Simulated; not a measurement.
Fractional charge and spin in the 7s shell of livermorium: the spin-up occupation runs from 0 to 1 and the spin-down occupation from 0 to 1; the fullest corner is Lv, [Rn] 5f14 6d10 7p(up 2, down 2) 7s(up 1, down 1). Method: scalar-relativistic Kohn-Sham, PBE, spin-polarised, spherical densities, finite nucleus; Fermi nuclear charge, rms radius of each element as measured or else 0.836 A^(1/3) + 0.57 fm; computed with a radial shooting solver on a logarithmic mesh with Libxc functionals. Energy (eV) minus the two flat planes that join the four corners (they meet along the diagonal where the two added fractions sum to one electron); zero is where a piecewise linear energy would lie.

down \ up,0,0.25,0.5,0.75,1
0,0.000,-0.924,-1.225,-0.913,0.000
0.25,-0.924,-1.180,-0.824,0.132,-0.839
0.5,-1.225,-0.824,0.176,-0.753,-1.108
0.75,-0.913,0.132,-0.753,-1.065,-0.822
1,0.000,-0.839,-1.108,-0.822,0.000

Corners above the fullest one (they belong to Lv+ and the next ion): (up 1, down 0) 25.802 eV, (up 0, down 1) 25.802 eV, (up 0, down 0) 61.667 eV. With half an added electron in each spin the energy lies 0.176 eV from the planes, and with half an added electron in spin up alone -1.225 eV. The planes are only a guide here: the flat-plane condition holds for ground states with one frontier orbital, while this shell lies below other occupied shells, so the corners above the fullest one are inner-hole states and not the ground states of those ions.

Time and hardware: 15 timed runs behind this needed 0.49 to 0.52 s of wall time each (median 0.5 s), on one thread (processor not recorded).
